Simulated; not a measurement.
CdCl2 (SMILES [Cl][Cd][Cl]), singlet, geometry from GFN2-xTB (which is strongly bent here, while the true gas-phase molecule is linear) (core potentials on Cd).

The input:
Input:
```yaml
crystal:
  periodic: [false, false, false]
  atoms:
    - {symbol: Cd, position_ang: [-0.39671305, 0.18389913, -0.31449633]}
    - {symbol: Cl, position_ang: [1.79622522, 0.09929264, -0.90545355]}
    - {symbol: Cl, position_ang: [-0.67609427, -0.61853724, 1.79344318]}
basis:
  gaussian:
    orbitals: def2-SVP
hamiltonian:
  xc: hf
```

**Question.** Predict the total energy from HF/def2-SVP.

**Answer.** -1085.6076 Eh

**Question.** What is the computed number of basis functions (HF/def2-SVP)?

**Answer.** 67
